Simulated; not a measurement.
Reactions of CH$_{6}$OSSi$_{2}$ (`OC1([SiH3])[SiH2]S1`).

Isolated molecules relaxed with PBE0-D4/def2-TZVP; ΔE leaves out vibrations. CCSD(T)/CBS is the MP2 limit (def2-TZVPP, def2-QZVPP) plus CCSD(T) − MP2 in def2-TZVPP, frozen cores. This one scheme is used for every species, atoms too. Functionals use def2-TZVPP. No spin–orbit coupling; open shells (•) take unrestricted orbitals. Spin–orbit coupling would lower the free atoms: a little for C, O, S, Si. Each species was taken in one conformer, which may not be the lowest.

```tsv
reaction	CCSD(T)/CBS(def2) (kJ/mol)
`OC1([SiH3])[SiH2]S1` + SiH₄ → `[SiH3]C1([SiH3])[SiH2]S1` + H₂O	-125
`OC1([SiH3])[SiH2]S1` → C• + 6 H• + O• + S• + 2 Si•	?
`OC1([SiH3])[SiH2]S1` + H–F → `OC1(F)[SiH2]S1` + SiH₄	69
`OC1([SiH3])[SiH2]S1` + `OC[SiH2]O` → `OC[SiH2]O[SiH3]` + `OC1[SiH2]S1`	-109
`OC1([SiH3])[SiH2]S1` → `SC1O[SiH2][SiH2]1`	?
`OC1([SiH3])[SiH2]S1` + `[SiH3]SS` → `[SiH3]SS[SiH3]` + `OC1[SiH2]S1`	-61
`OC1([SiH3])[SiH2]S1` → `OC1[SiH2]S1` + `[SiH2]`	237
`OC1([SiH3])[SiH2]S1` + ethanol → `CCO[SiH3]` + `OC1[SiH2]S1`	?
`OC1([SiH3])[SiH2]S1` + H₂ → `[SiH3]C1[SiH2]S1` + H₂O	-124
`OC1([SiH3])[SiH2]S1` + `[AlH2][SH]` → `[AlH2][S][SiH3]` + `OC1[SiH2]S1`	-60
```

Question: Fill in the missing values. (Estimate.)

Answer: The calculation gave: `OC1([SiH3])[SiH2]S1` → C• + 6 H• + O• + S• + 2 Si•: +3622.3 kJ/mol; `OC1([SiH3])[SiH2]S1` → `SC1O[SiH2][SiH2]1`: -37.7 kJ/mol; `OC1([SiH3])[SiH2]S1` + ethanol → `CCO[SiH3]` + `OC1[SiH2]S1`: -87.5 kJ/mol.

Largest T1 diagnostic: 0.014, for `[SiH2]`.

Wall-clock times of runs on species here (2 to 13 atoms): CCSD(T)/def2-QZVPP single point (6 runs), 0.15 to 59 s each on 2 threads; PBE0-D4/def2-TZVP relaxation (19 runs), 0.15 to 75 s each on 2 to 4 threads; MP2/def2-QZVPP single point (13 runs), 13 to 54 s each on 2 to 4 threads; PBE0-D4/def2-TZVP vibrational analysis (14 runs), 0.15 s to 3.8 min each on 2 to 4 threads. They ran on various Arm Neoverse and Intel Xeon processors (where recorded). Some hosts were shared, and the program was a development build.
